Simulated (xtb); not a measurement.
xtb input (GFN2-xTB):

```bash
xtb mol.xyz --gfn 2 --ohess tight --chrg 0 --uhf 0
```
mol.xyz:
```
8

C     -0.00552718    -0.01197410     1.14845008
C      0.03374773    -0.02196502    -1.12162720
H      1.03910253    -0.01327802     1.53286457
H     -0.54157712     0.89927040     1.51820111
H     -0.51396759    -0.91976598     1.52326741
H      0.50184813     0.90636918    -1.49416611
H     -1.03183047    -0.00736967    -1.48618123
H      0.53744402    -0.89140957    -1.48504778
```

Output:

```
           -------------------------------------------------
          |                Calculation Setup                |
           -------------------------------------------------

molecular fragmentation (1/2 indicates fragments):
12111222
# atoms in fragment 1/2:     4     4
 fragment masses (1/2) :       15.03       15.03
CMA distance (Bohr)    :   4.573
constraining FC (au)   :  0.0500

           -------------------------------------------------
          |                 G F N 2 - x T B                 |
           -------------------------------------------------

        Reference                      10.1021/acs.jctc.8b01176
      * Hamiltonian:
        H0-scaling (s, p, d)           1.850000    2.230000    2.230000
        zeta-weighting                 0.500000
      * Dispersion:
        s8                             2.700000
        a1                             0.520000
        a2                             5.000000
        s9                             5.000000
      * Repulsion:
        kExp                           1.500000    1.000000
        rExp                           1.000000
      * Coulomb:
        alpha                          2.000000
        third order                    shell-resolved
        anisotropic                    true
        a3                             3.000000
        a5                             4.000000
        cn-shift                       1.200000
        cn-exp                         4.000000
        max-rad                        5.000000

          ...................................................
          :                      SETUP                      :
          :.................................................:
          :  # basis functions                  14          :
          :  # atomic orbitals                  14          :
          :  # shells                           10          :
          :  # electrons                        14          :
          :  max. iterations                   250          :
          :  Hamiltonian                  GFN2-xTB          :
          :  restarted?                      false          :
          :  GBSA solvation                  false          :
          :  PC potential                    false          :
          :  electronic temp.          300.0000000     K    :
          :  accuracy                    1.0000000          :
          :  -> integral cutoff          0.2500000E+02      :
          :  -> integral neglect         0.1000000E-07      :
          :  -> SCF convergence          0.1000000E-05 Eh   :
          :  -> wf. convergence          0.1000000E-03 e    :
          :  Broyden damping             0.4000000          :
          :  net charge                          0          :
          :  unpaired electrons                  0          :
          ...................................................

[...]
      molecular mass/u    :       30.0691163
   center of mass at/Å    :        0.0026762      -0.0076823       0.0170267
  moments of inertia/u·Å² :        0.6269339E+01   0.2492983E+02   0.2493001E+02
rotational constants/cm⁻¹ :        0.2688901E+01   0.6762032E+00   0.6761983E+00

 * 7 selected distances

     #   Z          #   Z                                           value/Å
     1   6 C        2   6 C                                       1.5208411 (max)
     1   6 C        3   1 H                                       1.0878297
     1   6 C        4   1 H                                       1.0877582
     1   6 C        5   1 H                                       1.0878063
     2   6 C        6   1 H                                       1.0877580
     2   6 C        7   1 H                                       1.0877085 (min)
     2   6 C        8   1 H                                       1.0877938

 * 2 distinct bonds (by element types)

   Z      Z             #   av. dist./Å        max./Å        min./Å
   1 H    6 C           6     1.0877758     1.0878297     1.0877085
   6 C    6 C           1     1.5208411     1.5208411     1.5208411

           -------------------------------------------------
          |               Frequency Printout                |
           -------------------------------------------------
 projected vibrational frequencies (cm⁻¹)
eigval :       -0.00    -0.00    -0.00     0.00     0.00     0.00
eigval :      301.92   861.21   861.37  1070.38  1209.34  1209.55
eigval :     1400.14  1434.47  1507.67  1507.76  1509.35  1509.44
eigval :     3023.25  3023.44  3034.85  3040.34  3040.58  3041.62
Molecule has the following symmetry elements: (i) (C3) 3*(C2) (S6) 3*(sigma)
It seems to be the D3d point group
 reduced masses (amu)
   1:  8.46   2:  9.34   3:  7.99   4:  6.05   5:  7.38   6:  5.46   7:  1.01   8:  1.53
   9:  1.53  10:  9.61  11:  4.65  12:  4.65  13:  2.97  14:  3.19  15:  1.33  16:  1.34
  17:  1.72  18:  1.72  19:  1.91  20:  1.91  21:  1.23  22:  1.99  23:  1.98  24:  1.27
 IR intensities (km·mol⁻¹)
   1:  0.00   2:  0.00   3:  0.00   4:  0.00   5:  0.00   6:  0.00   7:  0.00   8:  9.20
   9:  9.19  10:  0.00  11:  0.00  12:  0.00  13:  0.34  14:  0.00  15:  0.01  16:  0.00
  17:  4.12  18:  4.23  19:  0.02  20:  0.08  21:  0.38  22: 91.52  23: 90.89  24: 50.81
 Raman intensities (Ä⁴*amu⁻¹)
   1:  0.00   2:  0.00   3:  0.00   4:  0.00   5:  0.00   6:  0.00   7:  0.00   8:  0.00
   9:  0.00  10:  0.00  11:  0.00  12:  0.00  13:  0.00  14:  0.00  15:  0.00  16:  0.00
  17:  0.00  18:  0.00  19:  0.00  20:  0.00  21:  0.00  22:  0.00  23:  0.00  24:  0.00
 output can be read by thermo (or use thermo option).
 writing <g98.out> molden fake output.
 recommended (thermochemical) frequency scaling factor: 1.0
           -------------------------------------------------
          |             Thermodynamic Functions             |
           -------------------------------------------------

d3d symmetry found (for desy threshold:  0.10E+00) used in thermo

          ...................................................
          :                      SETUP                      :
          :.................................................:
          :  # frequencies                          18      :
          :  # imaginary freq.                       0      :
          :  linear?                             false      :
          :  only rotor calc.                    false      :
          :  symmetry                              d3d      :
          :  rotational number                       6      :
          :  scaling factor                  1.0000000      :
          :  rotor cutoff                   50.0000000 cm⁻¹ :
          :  imag. cutoff                  -20.0000000 cm⁻¹ :
          :.................................................:

    mode    ω/cm⁻¹     T·S(HO)/kcal·mol⁻¹    T·S(FR)/kcal·mol⁻¹   T·S(vib)
   ------------------------------------------------------------------------
   ------------------------------------------------------------------------

   temp. (K)  partition function   enthalpy   heat capacity  entropy
                                   cal/mol     cal/K/mol   cal/K/mol   J/K/mol
 298.15  VIB   1.37                  399.000      3.975      1.961
         ROT   795.                  888.752      2.981     16.252
         INT  0.109E+04             1287.753      6.956     18.213
         TR   0.160E+27             1481.254      4.968     36.120
         TOT                        2769.0067    11.9243    54.3326   227.3275

       T/K    H(0)-H(T)+PV         H(T)/Eh          T*S/Eh         G(T)/Eh
   ------------------------------------------------------------------------
    298.15    0.441269E-02    0.786506E-01    0.258152E-01    0.528354E-01
   ------------------------------------------------------------------------

         :::::::::::::::::::::::::::::::::::::::::::::::::::::
         ::                  THERMODYNAMIC                  ::
         :::::::::::::::::::::::::::::::::::::::::::::::::::::
         :: total free energy          -7.283534408040 Eh   ::
         ::.................................................::
         :: total energy               -7.336369828080 Eh   ::
         :: zero point energy           0.074237883671 Eh   ::
         :: G(RRHO) w/o ZPVE           -0.021402463631 Eh   ::
         :: G(RRHO) contrib.            0.052835420040 Eh   ::
         :::::::::::::::::::::::::::::::::::::::::::::::::::::

optimized geometry written to: xtbopt.xyz

           -------------------------------------------------
          | TOTAL ENERGY               -7.336369828080 Eh   |
          | TOTAL ENTHALPY             -7.257719251413 Eh   |
          | TOTAL FREE ENERGY          -7.283534408040 Eh   |
          | GRADIENT NORM               0.000503785157 Eh/α |
Note: The following floating-point exceptions are signalling: IEEE_DENORMAL
normal termination of xtb
          | HOMO-LUMO GAP              15.524549773773 eV   |
           -------------------------------------------------

------------------------------------------------------------------------
------------------------------------------------------------------------
 total:
 SCF:
 ANC optimizer:
 analytical hessian:
```
